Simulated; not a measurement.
Reactions of C2H6ClNSi, SMILES `C=N[SiH](C)Cl`.

Program: an electronic-structure code. Geometries: PBE0-D4/def2-TZVP. ΔE: electronic, gas phase. CCSD(T)/CBS is the MP2 limit (def2-TZVPP, def2-QZVPP) plus CCSD(T) − MP2 in def2-TZVPP, frozen cores. This one scheme is used for every species. Double bonds are as drawn, so ΔE can hold a change between cis and trans. DFT in def2-TZVPP. B3LYP here is the variant with VWN-RPA as its local correlation; programs differ in this. def2 core potentials past Kr. For As, I outer-core shells are correlated without core-valence functions, which leaves a few kJ/mol of doubt a bond. Scalar relativity is left out up to krypton. One conformer a species, not always the lowest.

| reaction | MP2/CBS(def2) (eV) | B3LYP-D4 (eV) | CCSD(T)/CBS(def2) (eV) |
| --- | --- | --- | --- |
| `C=N[SiH](C)Cl` → `C=CN[SiH2]Cl` | 0.26 | 0.24 | 0.26 |
| `C=N[SiH](C)Cl` → `N/C=C/[SiH2]Cl` | 0.68 | 0.65 | 0.70 |
| `C=N[SiH](C)Cl` + `O[AsH2]` → `C=N[SiH2]Cl` + `CO[AsH2]` | 1.10 | 0.95 | 1.03 |
| `C=N[SiH](C)Cl` + `N[Si](O)(F)F` → `CO[Si](N)(F)F` + `C=N[SiH2]Cl` | 1.23 | 1.05 | 1.15 |
| `C=N[SiH](C)Cl` → `C[Si]1(Cl)CN1` | 0.59 | 0.77 | 0.68 |
| `C=N[SiH](C)Cl` → `C/C(Cl)=N\[SiH3]` | 1.77 | 1.64 | 1.76 |
| `C=N[SiH](C)Cl` → `N=C([SiH3])CCl` | 2.73 | 2.61 | 2.62 |
| `C=N[SiH](C)Cl` + H₂ → `C=N[SiH2]Cl` + CH₄ | -0.08 | -0.17 | -0.14 |
| `C=N[SiH](C)Cl` + `N[SiH2]I` → `C[SiH](Cl)I` + `C=N[SiH2]N` | 0.15 | 0.20 | 0.16 |
| `C=N[SiH](C)Cl` + `ClB1CC1` → `C=N[SiH2]C` + `ClB1CC1Cl` | 2.01 | 1.92 | 1.95 |

Largest T1 diagnostic: 0.012, for `C/C(Cl)=N\[SiH3]`.

Wall times of runs on species here (2 to 11 atoms): CCSD(T)/def2-QZVPP single point (2 runs), 0.15 to 4.8 s each on 2 threads; PBE0-D4/def2-TZVP vibrational analysis (16 runs), 0.15 s to 2.9 min each on 2 to 4 threads. They ran on various AMD EPYC, Arm Neoverse and Intel Xeon processors (where recorded). Some hosts were shared, and the program was a development build.
